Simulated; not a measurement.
Reactions of CH8AlNOSi, SMILES `C[NH][AlH][O][SiH3]`.

Isolated molecules relaxed with PBE0-D4/def2-TZVP; ΔE leaves out vibrations. CCSD(T)/CBS adds triple-zeta CCSD(T) − MP2 to the extrapolated MP2 energy (def2 sets, frozen cores). This one scheme is used for every species. DFT in def2-TZVPP. No spin–orbit coupling; open shells (•) take unrestricted orbitals. For Ga outer-core shells are correlated without core-valence functions, which leaves a few kJ/mol of doubt a bond. Scalar relativity is left out up to krypton. One conformer a species, not always the lowest.

| reaction | PBE0-D4 (kcal/mol) | r2SCAN-D4 (kcal/mol) |
| --- | --- | --- |
| `C[NH][AlH][O][SiH3]` + `[OH][GaH][SH]` → `[SiH3][O][GaH][SH]` + `C[NH][AlH][OH]` | 2.5 | 2.8 |
| `C[NH][AlH][O][SiH3]` + `C[SiH3]` → `C[SiH2][AlH][O][SiH3]` + CH₃NH₂ | 20.1 | 23.3 |
| `C[NH][AlH][O][SiH3]` + NH₃ → `C[NH][AlH][NH2]` + silanol | 18.0 | 18.5 |
| `C[NH][AlH][O][SiH3]` + HCl → `C[NH][AlH][Cl]` + silanol | -2.8 | -2.2 |
| `C[NH][AlH][O][SiH3]` + silanol → `[SiH3][O][AlH][O][SiH3]` + CH₃NH₂ | -15.9 | -16.5 |
| `C[NH][AlH][O][SiH3]` → `[AlH][O][SiH3]`• + `C[NH]`• | 99.8 | 98.0 |
| `C[NH][AlH][O][SiH3]` + H₂O → `C[NH][AlH][OH]` + silanol | 6.9 | 6.5 |
| `C[NH][AlH][O][SiH3]` + `C[N](C)[Zn][Cl]` → `C[NH][AlH][Cl]` + `C[N](C)[Zn][O][SiH3]` | 15.8 | 15.4 |
| `C[NH][AlH][O][SiH3]` + H₂S → `C[NH][AlH][SH]` + silanol | 9.8 | 11.2 |
| `C[NH][AlH][O][SiH3]` + `CBN[SiH3]` → `CBN([SiH3])[SiH3]` + `C[NH][AlH][OH]` | 17.4 | 18.6 |

Problem. Give the CCSD(T)/CBS values in the same order. (Best estimate.)

Solution. The calculation gave: 2.4, 23.4, 18.7, -1.6, -16.9, 107.0, 7.5, 15.8, 11.8, 17.8 kcal/mol.

Largest T1 diagnostic: 0.015, for `[AlH][O][SiH3]`•.

Wall-clock times of runs on species here (2 to 15 atoms): PBE0-D4/def2-TZVPP single point (22 runs), 0.2 to 9.5 s each on 2 to 8 threads, plus one NVIDIA H100 GPU for 2 of the runs; PBE0-D4/def2-TZVP vibrational analysis (20 runs), 0.8 s to 5.3 min each on 2 to 8 threads, plus one NVIDIA H100 GPU for 3 of the runs. They ran on various AMD EPYC, Arm Neoverse and Intel Xeon processors (where recorded). Some hosts and some GPUs were shared, so the times are rough. The program was a development build.
